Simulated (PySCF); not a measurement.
**Radial density of Am⁵³⁺ (americium, charge +53)**

UHF, [Kr] 4d6, high-spin 5D determinant. Computed with PySCF 2.14 in an uncontracted even-tempered set (18 s from 7.4 bohr⁻², ratio 2.5; 14 p from 9.7 bohr⁻², ratio 2.5; 8 d from 9.7 bohr⁻², ratio 2.5; 4 f from 43 bohr⁻², ratio 2.7; 3 g from 65 bohr⁻², ratio 2.7), with the spin-free X2C one-electron Hamiltonian (Gaussian nucleus).

```tsv
r (bohr)	4πr²ρ (e/bohr)	4πr²(ρα − ρβ)
0.0125	127.8	0.0136
0.0210	131.2	0.1569
0.0354	185.3	1.2392
0.0595	153.8	5.3275
0.100	168.9	6.3007
0.168	98.20	0.6647
0.283	71.51	18.0592
0.477	10.88	3.1992
0.802	0.03257	0.0129
```

Densities and radii are taken from the X2C orbitals without a picture-change correction, which distorts them close to the nucleus.

Spin-orbit coupling is strong in this species (close to jj coupling), so the high-spin LS determinant is a model state, not a physical level.
